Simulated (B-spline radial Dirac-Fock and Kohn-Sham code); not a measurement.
Magnetic form factor of the 4f shell of Cm³⁷⁺

System: curium as Cm³⁷⁺, 1s2 2s2 2p6 3s2 3p6 3d10 4s2 4p6 4d10 4f13.

Method: Dirac-Fock orbitals of the configuration average with a finite nucleus. Computed with an atomic code on a B-spline grid. ⟨j_K⟩ is the integral of the 4f radial density with the spherical Bessel function j_K(4πsr), s = sin θ/λ.

Hund's rules give S = 1/2, L = 3, J = 7/2 for 4f13, so g = 1.143, and the dipole approximation is F = ⟨j0⟩ + C₂⟨j2⟩ with C₂ = (2 − g)/g = 0.750.

| s (Å⁻¹) | ⟨j0⟩ | ⟨j2⟩ | ⟨j4⟩ | ⟨j6⟩ | F (dipole) |
| --- | --- | --- | --- | --- | --- |
| 0 | 1.0000 | 0.0000 | 0.0000 | 0.0000 | 1.0000 |
| 0.08 | 0.9948 | 0.0021 | 0.0000 | 0.0000 | 0.9964 |
| 0.09 | 0.9934 | 0.0026 | 0.0000 | 0.0000 | 0.9954 |
| 0.11 | 0.9902 | 0.0039 | 0.0000 | 0.0000 | 0.9931 |
| 0.13 | 0.9864 | 0.0054 | 0.0000 | 0.0000 | 0.9904 |
| 0.16 | 0.9794 | 0.0082 | 0.0000 | 0.0000 | 0.9856 |
| 0.19 | 0.9711 | 0.0115 | 0.0001 | 0.0000 | 0.9797 |
| 0.22 | 0.9614 | 0.0153 | 0.0001 | 0.0000 | 0.9729 |
| 0.27 | 0.9425 | 0.0227 | 0.0002 | 0.0000 | 0.9595 |
| 0.32 | 0.9201 | 0.0314 | 0.0004 | 0.0000 | 0.9437 |
| 0.38 | 0.8892 | 0.0432 | 0.0008 | 0.0000 | 0.9216 |
| 0.46 | 0.8419 | 0.0610 | 0.0017 | 0.0000 | 0.8876 |
| 0.54 | 0.7887 | 0.0804 | 0.0030 | 0.0001 | 0.8489 |
| 0.65 | 0.7086 | 0.1083 | 0.0059 | 0.0002 | 0.7898 |
| 0.78 | 0.6080 | 0.1409 | 0.0111 | 0.0006 | 0.7137 |
| 0.93 | 0.4911 | 0.1746 | 0.0197 | 0.0014 | 0.6220 |
| 1.11 | 0.3592 | 0.2054 | 0.0333 | 0.0034 | 0.5132 |
| 1.33 | 0.2219 | 0.2252 | 0.0532 | 0.0077 | 0.3907 |
| 1.59 | 0.1017 | 0.2239 | 0.0773 | 0.0158 | 0.2697 |

Radial moments of the shell: ⟨r²⟩ = 0.1102, ⟨r⁴⟩ = 0.01999, ⟨r⁶⟩ = 0.005434 in powers of bohr.
